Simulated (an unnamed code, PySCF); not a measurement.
Al(vinyl)(OH)2 (C₂H₅AlO₂), SMILES C=[CH][Al]([OH])[OH].

Geometry optimised at B3LYP-D3(BJ)/def2-SVP. The structure was generated by enumeration; whether it is a known compound was not checked. Other conformers were not sampled.

Vertical ionisation energy (IE) and electron affinity (EA) in eV. Rows of orbital energies are one-electron estimates. Where ΔSCF, EOM or ADC give a negative EA the extra electron is unbound and the value depends on the basis.

```json
[
 {"level": "−ε(HOMO), −ε(LUMO), r2SCAN/def2-TZVP (PySCF)", "IE": "6.93", "EA": "1.40"},
 {"level": "−ε(HOMO), −ε(LUMO), PBE/def2-TZVP (PySCF)", "IE": "6.73", "EA": "1.62"},
 {"level": "ΔSCF, CAM-B3LYP/def2-SVPD (unnamed code), final states of multiplicity 2 and 2", "IE": "10.23", "EA": "-0.63"},
 {"level": "ΔSCF, PBE/def2-SVPD (unnamed code), final states of multiplicity 2 and 2", "IE": "…", "EA": "…"}
]
```

Problem. Complete the blanks. (An estimate is asked for; the answer gives what the named calculation found.)

Solution. 
- ΔSCF, PBE/def2-SVPD (unnamed code), final states of multiplicity 2 and 2, IE: 9.88
- ΔSCF, PBE/def2-SVPD (unnamed code), final states of multiplicity 2 and 2, EA: -0.43

Problem. What vertical singlet–triplet gap does ΔSCF give with CAM-B3LYP/def2-SVPD (unnamed code) and with PBE/def2-SVPD (unnamed code)? (An estimate is asked for; the answer gives what the named calculation found.)

Solution. 4.06 and 4.14 eV (triplet above singlet where positive).
